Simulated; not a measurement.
Program: an electronic-structure code.

Input:

```yaml
crystal:
  periodic: [false, false, false]
  atoms:
    - { symbol: O, position_ang: [-1.359343, -1.01068, 0.404261] }
    - { symbol: Ge, position_ang: [-0.914876, 0.629737, -0.163857] }
    - { symbol: S, position_ang: [1.361438, 0.345442, -0.206728] }
    - { symbol: H, position_ang: [-0.643101, -1.640938, 0.569956] }
    - { symbol: H, position_ang: [1.605883, 1.602839, -0.645032] }
basis:
  gaussian: { orbitals: def2-SVP }
hamiltonian:
  xc: b3lyp
neb:
  order_check: false
  images: 9
  f_tol: 0.03
  max_iterations: 8
  initial_path: linear
  final_atoms:
    - { symbol: O, position: [-2.21262788, -0.24756419, 0.20395235] }
    - { symbol: Ge, position: [-0.57689171, -0.32533246, 0.12853161] }
    - { symbol: S, position: [0.69505489, 1.36923943, -0.52264411] }
    - { symbol: H, position: [0.2986568, -1.54747889, 0.48756925] }
    - { symbol: H, position: [1.8458089, 0.67753611, -0.3388091] }
```

Run as:

```bash
$ dft run input.yaml --threads 1 --pin off --max-ram 2048MiB --backend cpu --events-out ev --progress --plain --runs-dir out
```

Q: What happens when this is run?

A: The input was rejected before any iteration.

```
Error: 5 input errors — fix all and re-run
  1. invalid value for `neb.final_atoms`: atom 0 takes position alone, and under basis.gaussian position_ang alone
  2. invalid value for `neb.final_atoms`: atom 1 takes position alone, and under basis.gaussian position_ang alone
  3. invalid value for `neb.final_atoms`: atom 2 takes position alone, and under basis.gaussian position_ang alone
  4. invalid value for `neb.final_atoms`: atom 3 takes position alone, and under basis.gaussian position_ang alone
  5. invalid value for `neb.final_atoms`: atom 4 takes position alone, and under basis.gaussian position_ang alone
```

Timing: the B3LYP/def2-SVP path search behind this (5 atoms in its input) lasted 0.03 s of wall time on one thread of Arm Neoverse V2. The host was shared with other jobs. The program was a development build.
